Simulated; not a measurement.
`C[O][Mg][Cl]` → `[CH2]` (triplet) + `[OH][Mg][Cl]`  (formal loss of a carbene)

Isolated molecules relaxed with PBE0-D4/def2-TZVP; ΔE leaves out vibrations. CCSD(T)/CBS adds triple-zeta CCSD(T) − MP2 to the extrapolated MP2 energy (def2 sets, frozen cores). This one scheme is used for every species. DFT in def2-TZVPP. HSE06 is defined as in plane-wave codes. Triplets are unrestricted, without spin–orbit coupling. For Mg outer-core shells are correlated without core-valence functions, which leaves a few kJ/mol of doubt a bond. One conformer a species, not always the lowest.

`C[O][Mg][Cl]`:

```xyz
7

C    -0.312    0.311   -1.146
O     0.040   -0.041    0.139
Mg    0.483   -0.482    1.772
Cl    1.034   -1.031    3.805
H     0.569    0.397   -1.797
H    -0.981   -0.432   -1.601
H    -0.832    1.278   -1.173
```

`[CH2]` (triplet):

Cartesian coordinates in Å:
```
C -0.213 -0.163 -0.065
H -0.526 0.818 0.258
H 0.739 -0.655 -0.193
```

`[OH][Mg][Cl]`:

Cartesian coordinates in Å:
```
O 0.909 0.760 0.081
Mg -0.459 -0.322 -0.055
Cl -2.192 -1.627 -0.242
H 1.742 1.189 0.215
```

**Question.** Is it downhill or uphill in electronic energy at CCSD(T)/CBS, and by how much? (Estimate.)

**Answer.** The program gave: Uphill: ΔE = +89.9 kcal/mol.

**Question.** What do these levels give: PBE0-D4, HSE06, CAM-B3LYP, LC-ωPBE, RPA@PBE/def2-TZVPP, CCSD/def2-SVP? (An estimate is asked.)

**Answer.** Computed: PBE0-D4 90.1, HSE06 89.5, CAM-B3LYP 90.1, LC-ωPBE 87.9, RPA@PBE/def2-TZVPP 87.7, CCSD/def2-SVP 87.9 kcal/mol.

Largest T1 diagnostic among the species: 0.011.

From PBE to PBE0 (25 % exact exchange), in def2-TZVPP and without D4, ΔE moves by −2.2 kcal/mol. In def2-TZVPP, CCSD(T) changes the Hartree–Fock value by +29.5 kcal/mol (the triples alone add +2.4 kcal/mol) and MP2 changes it by +31.2 kcal/mol.

Wall-clock times of runs on species here (3 to 7 atoms): CCSD(T)/def2-SVP single point (3 runs), 0.4 to 0.9 s each; PBE0-D4/def2-TZVPP single point (3 runs), 0.5 to 0.8 s each; LC-wPBE/def2-TZVPP single point (3 runs), 0.55 to 0.8 s each; CCSD(T)/def2-TZVPP single point (3 runs), 1 to 12 s each; PBE0-D4/def2-TZVP relaxation (3 runs), 2.4 to 11 s each; PBE0-D4/def2-TZVP vibrational analysis (3 runs), 1.9 to 26 s each. They ran on 2 to 4 threads of various AMD EPYC, Arm Neoverse and Intel Xeon processors. The hosts were shared, and the program was a development build.
